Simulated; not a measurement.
The radon ion Rn9+ is in [Xe] 4f14 5d9. All-electron calculation, scalar-relativistic Kohn-Sham, PBEsol, spin-polarised, spherical densities, finite nucleus; Fermi nuclear charge, rms radius of each element as measured or else 0.836 A^(1/3) + 0.57 fm. Program: a radial shooting solver on a logarithmic mesh with Libxc functionals. Open shells are filled with parallel spins first. One electron is removed from 5s, 5p, 4f, 5d in turn, with full relaxation. Which removal costs least, and what does each cost?

Answer. 5d 177.16 eV; 5p 262.90 eV; 5s 338.75 eV; 4f 364.44 eV. The 5d electron leaves first.

Run times: 5 timed runs behind this took 0.27 to 0.29 s of wall time each (median 0.28 s), on one thread (processor not recorded).
